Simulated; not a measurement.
Reactions of `C[BH][AlH][OH]`.

Computed with an electronic-structure code on PBE0-D4/def2-TZVP structures; ΔE is electronic, products minus reactants. CBS: MP2 limit from def2 TZ/QZ plus the TZ coupled-cluster correction, frozen cores. This one scheme is used for every species, atoms too. DFT in def2-TZVPP. No spin–orbit coupling; open shells (•) take unrestricted orbitals. Spin–orbit coupling would lower the free atoms: a little for Al, B, C, O. Bonds to Br are less sure, by a few kJ/mol each and by 10 to 20 or more in all where they break to atoms, as the def2 sets lack core-valence functions. Scalar relativity is left out up to krypton. Each species was taken in one conformer, which may not be the lowest. Close contacts that the SMILES don't draw, and that count in the energies: Br···Al 2.72 Å in `[OH][AlH][CH2]Br`.

```json
{"reaction": "`C[BH][AlH][OH]` → `OC[BH][AlH2]`", "CCSD(T)/CBS(def2) (eV)": "2.54"}
{"reaction": "`C[BH][AlH][OH]` + `CF` → `[OH][AlH][CH2]F` + `BC`", "CCSD(T)/CBS(def2) (eV)": "?"}
{"reaction": "`C[BH][AlH][OH]` + `C[SiH](S)S` → `[BH2][AlH][OH]` + `CS[SiH](C)S`", "CCSD(T)/CBS(def2) (eV)": "0.57"}
{"reaction": "`C[BH][AlH][OH]` + H–F → `C[BH][AlH][F]` + H₂O", "CCSD(T)/CBS(def2) (eV)": "-0.52"}
{"reaction": "`C[BH][AlH][OH]` + `CC#CC[SiH3]` → `CBCC#CC` + `[OH][AlH][SiH3]`", "CCSD(T)/CBS(def2) (eV)": "?"}
{"reaction": "`C[BH][AlH][OH]` + `O=C(S)BF` → `O=[C](S)[AlH][OH]` + `CBBF`", "CCSD(T)/CBS(def2) (eV)": "?"}
{"reaction": "`C[BH][AlH][OH]` → Al• + B• + C• + 6 H• + O•", "CCSD(T)/CBS(def2) (eV)": "36.15"}
{"reaction": "`C[BH][AlH][OH]` + H₂S → `[OH][AlH][SH]` + `BC`", "CCSD(T)/CBS(def2) (eV)": "-1.56"}
{"reaction": "`C[BH][AlH][OH]` + `CBr` → `[OH][AlH][CH2]Br` + `BC`", "CCSD(T)/CBS(def2) (eV)": "-0.44"}
{"reaction": "`C[BH][AlH][OH]` + `C=C[SiH3]` → `CB/C=C/[SiH3]` + `[OH][AlH2]`", "CCSD(T)/CBS(def2) (eV)": "-0.57"}
```

Problem. Fill in the missing values. (Estimate.)

Solution. The program gave: `C[BH][AlH][OH]` + `CF` → `[OH][AlH][CH2]F` + `BC`: -0.11 eV; `C[BH][AlH][OH]` + `CC#CC[SiH3]` → `CBCC#CC` + `[OH][AlH][SiH3]`: -0.53 eV; `C[BH][AlH][OH]` + `O=C(S)BF` → `O=[C](S)[AlH][OH]` + `CBBF`: -0.17 eV.

Largest T1 diagnostic: 0.018, for Al•.

Wall-clock times of runs on species here (2 to 15 atoms): PBE0-D4/def2-TZVPP single point (24 runs), 0.15 to 7 s each; PBE0-D4/def2-TZVP relaxation (24 runs), 0.6 s to 1.7 min each; CCSD(T)/def2-TZVPP single point (24 runs), 0.25 s to 9.3 min each; PBE0-D4/def2-TZVP vibrational analysis (21 runs), 0.8 s to 4 min each. They ran on 2 to 4 threads of various Arm Neoverse and Intel Xeon processors (where recorded). Some hosts were shared with other jobs. The program was a development build.
